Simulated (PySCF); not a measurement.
**Finite-field polarisability of O⁺ (oxygen, charge +1)**

[He] 2s2 2p3, high-spin 4S determinant. Computed with PySCF 2.14 in aug-cc-pVDZ-DK (4s3p2d, 23 functions), with scalar relativity by spin-free X2C-1e. Frozen: 1s2. Energy changes in a uniform field (μhartree):

```csv
axis,F (au),HF,MP2,CCSD,CCSD(T)
x,0.0087,-99.632,-97.032,-96.533,-96.686
x,0.0174,-398.540,-388.158,-386.165,-386.779
```

(1) Derive α along x at CCSD(T) from the two fields.

(2) And the mean polarisability at each level?

A double-zeta set is small for polarisabilities.

Answers

(1) With ΔE = −αF²/2 − γF⁴/24, α = −(16 ΔE(F) − ΔE(2F))/(6F²) = 2.555 bohr³.

(2) HF 2.633, MP2 2.564, CCSD 2.551, CCSD(T) 2.555 bohr³.
